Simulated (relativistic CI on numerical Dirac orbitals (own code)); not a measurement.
## Forbidden lines of Ts44+

Method of calculation: Dirac-Coulomb-Breit CI, orbitals from a KLI potential per configuration, model QED (radiative potential, 1s self-energy scaled to tabulated hydrogen-like ionisation energies up to Z = 110 and extrapolated), unscaled Slater integrals (own radial code, finite nucleus).

Configuration list (outside the closed core [Kr] 4d10 4f14): 5s²5p⁶5d⁵, 5s²5p⁶5d⁴5f, 5s²5p⁵5d⁶, 5s²5p⁶5d³5f6s, 5s²5p⁶5d⁴6p, 5s²5p⁶5d³6s6p, 5s²5p⁶5d³6s², 5s²5p⁶5d²5f6s², 5s²5p⁶5d²6s²6p, 5p⁶5d⁷, 5p⁵5d⁸. Double excitations out of closed p, d and f shells are left out; levels of such configurations are missing from the list, as are those of other unlisted configurations, and high levels can miss mixing partners.

```csv
λ vac (nm),Lower,Upper,Type,A (s⁻¹),gf,Branching (%)
21.754,5s²5p⁶5d⁵ ⁶S5/2 [2],5s²5p⁶5d⁵ ⁴P3/2 [17],M1,6.57e+05,1.86e-05,25.1
21.928,5s²5p⁶5d⁵ ⁴G7/2 [3],5s²5p⁶5d⁵ ⁴F5/2 [21],M1,5.43e+05,2.35e-05,29.8
22.415,5s²5p⁶5d⁵ ⁴G7/2 [3],5s²5p⁶5d⁵ ²H9/2 [19],M1,2.46e+05,1.85e-05,15.0
22.812,5s²5p⁶5d⁵ ²H11/2 [5],5s²5p⁶5d⁵ ²H9/2 [19],M1,3.01e+05,2.35e-05,18.4
23.070,5s²5p⁶5d⁵ ⁶S5/2 [2],5s²5p⁶5d⁵ ⁴D7/2 [12],M1,4.12e+05,2.63e-05,24.7
23.372,5s²5p⁶5d⁵ ⁴G7/2 [3],5s²5p⁶5d⁵ ²F5/2 [18],M1,5.02e+05,2.47e-05,33.1
23.633,5s²5p⁶5d⁵ ²G9/2 [6],5s²5p⁶5d⁵ ²H9/2 [19],M1,9.31e+05,7.80e-05,56.8
23.825,5s²5p⁶5d⁵ ⁴D3/2 [4],5s²5p⁶5d⁵ ⁴P3/2 [17],M1,1.28e+06,4.37e-05,49.1
24.149,5s²5p⁶5d⁵ ⁴D3/2 [4],5s²5p⁶5d⁵ ⁴D1/2 [15],M1,1.40e+06,2.45e-05,67.5
24.164,5s²5p⁶5d⁵ ²H11/2 [5],5s²5p⁶5d⁵ ²I13/2 [16],M1,2.17e+05,2.66e-05,98.2
24.176,5s²5p⁶5d⁵ ²D5/2 [1],5s²5p⁶5d⁵ ⁴D3/2 [4],M1,1.38e+06,4.85e-05,100.0
24.455,5s²5p⁶5d⁵ ²D5/2 [1],5s²5p⁶5d⁵ ⁴G7/2 [3],M1,6.77e+05,4.86e-05,99.4
24.549,5s²5p⁶5d⁵ ⁴G7/2 [3],5s²5p⁶5d⁵ ⁴G9/2 [14],M1,5.75e+05,5.20e-05,51.5
24.746,5s²5p⁶5d⁵ ⁶S5/2 [2],5s²5p⁶5d⁵ ⁶S5/2 [11],M1,2.56e+06,1.41e-04,90.4
25.026,5s²5p⁶5d⁵ ²H11/2 [5],5s²5p⁶5d⁵ ⁴G9/2 [14],M1,3.68e+05,3.45e-05,32.9
25.111,5s²5p⁶5d⁵ ⁴G7/2 [3],5s²5p⁶5d⁵ ⁴D7/2 [12],M1,5.96e+05,4.51e-05,35.7
25.320,5s²5p⁶5d⁵ ²H11/2 [5],5s²5p⁶5d⁵ ⁴G11/2 [13],M1,9.47e+05,1.09e-04,85.2
25.429,5s²5p⁶5d⁵ ²D5/2 [7],5s²5p⁶5d⁵ ²F5/2 [18],M1,5.33e+05,3.10e-05,35.1
26.649,5s²5p⁶5d⁵ ²G9/2 [6],5s²5p⁶5d⁵ ⁴D7/2 [12],M1,3.73e+05,3.18e-05,22.4
26.761,5s²5p⁶5d⁵ ²D5/2 [1],5s²5p⁶5d⁵ ⁶S5/2 [2],M1,1.52e+06,9.79e-05,99.9
```

Terms are leading LS components. Brackets give the number of a level in order of energy, since labels repeat. The list gives strong lines, with weight on those to low levels, among the lowest 200 of 1569 levels, so that lines to higher ones, which can be the strongest, are missing. Levels whose partners in the same complex of configurations lie outside the list can be far off, and so can their lines. Rates are taken at the computed energies, electric ones in the length gauge.

At this charge energies of transitions that change n are usually good to better than 1 %, and those within a shell (Δn = 0) to a few per cent.

LS names give the leading component of a level, which can be under half, so a name can repeat, a term be missing and a line seem to break the LS rules.

Timing: the run behind this took 1.7 s of wall time on one thread of Intel Xeon Platinum 8375C (Ice Lake). The host was shared with other jobs, which can slow a run.
